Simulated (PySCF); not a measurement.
Tb(III) with different ligands

Computed with PySCF 2.14.0, PBE0, def2-SVP on the ligands, density fitting, scalar-relativistic core potentials, no spin-orbit coupling, vacuum. The metal has lcecp-1-SVP with ECP54. Each complex is relaxed within the symmetry of a template of the same shape. Distances are means of the shortest metal–ligand contacts, charges and spins Mulliken's; removal energies are rigid, with the ligand's formal charge and no counterpoise, so too large; for an anion taken off a cation in vacuum most of it is the attraction of opposite charges, and multiply charged cations can part far more cheaply with an electron moved from ligand to metal. lcecp potentials hold a fixed number of 4f electrons in the core, out of states, spins and gaps. Ligands: Cp cyclopentadienyl.

| complex | point group | M–first ligand (Å) | charge on M (e) | dipole (D) | removal of one first-named ligand (eV) | strongest infrared band, degenerate modes summed (cm⁻¹) | unstable modes (below −25 cm⁻¹) |
| --- | --- | --- | --- | --- | --- | --- | --- |
| Tb(Cp)(OCH3)2 | Cs | 2.701 | 1.12 | 0.30 | 8.32 | 1226 | 0 (lowest -24 cm⁻¹, within noise) |
| Tb(Cp)(CH3)2 | Cs | 2.695 | 1.12 | 1.05 | 8.49 | – | not given |

Problem. What does the calculation give for Tb(Cp)H2?

Solution. point group: C1, M–first ligand (Å): 2.641, charge on M (e): 0.72, dipole (D): 3.86, removal of one first-named ligand (eV): 9.13, unstable modes (below −25 cm⁻¹): not given.
```xyz
13

Tb   -0.0026    0.2050   -0.6861
C     1.1676    0.3388    1.7070
C     0.0672    1.2297    1.7843
C    -1.1234    0.4617    1.7195
C    -0.7600   -0.8990    1.5919
C     0.6580   -0.9742    1.5828
H     2.2232    0.6111    1.7378
H     0.1263    2.3112    1.9249
H    -2.1433    0.8458    1.7660
H    -1.4509   -1.7392    1.5224
H     1.2548   -1.8834    1.5047
H     1.7117   -0.5047   -1.5077
H    -1.7009   -0.5381   -1.5149
```

Members with unstable modes aren't minima as they stand: saddle points kept by symmetry or, where the modes are soft, flat surfaces and noise. Moved off a saddle point of the template and relaxed again: Tb(Cp)H2. One start shape was tried for each, so a minimum needn't be the lowest isomer.

Time and hardware: 10 timed runs behind this (inputs of 13 to 21 atoms) needed 0.4 s to 9.6 min of wall time each (median 34 s), on 4 threads of various AMD EPYC, Arm Neoverse and Intel Xeon processors. The hosts were shared, so the times are rough.
